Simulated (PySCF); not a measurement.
# No⁶⁷⁺: fine-structure interval

No⁶⁷⁺ [Ar] 3d10 4s2 4p5 [4p1/2^2 4p3/2^3, M_J = 3/2] → No⁶⁷⁺ [Ar] 3d10 4s2 4p5 [4p1/2^1 4p3/2^4, M_J = 1/2], as a difference of total energies. All numbers are calculated (PySCF 2.14, the two-component X2C-1e Hamiltonian, in an even-tempered Gaussian basis (15 s from 13 bohr⁻², ratio 2.8; 14 p from 17 bohr⁻², ratio 2.8; 9 d from 30 bohr⁻², ratio 2.8; 4 f from 73 bohr⁻², ratio 3)). Correlated levels: [Ne] frozen; the 74 highest virtual spinors dropped. "Screened" scales the spin-orbit matrix elements by Boettger's factors to mimic the two-electron term; Breit and QED terms are absent.

```csv
method,fine-structure interval (cm⁻¹)
GHF (screened spin-orbit),4332200
GMP2 (screened spin-orbit),4329900
GHF (bare spin-orbit),4443600
```
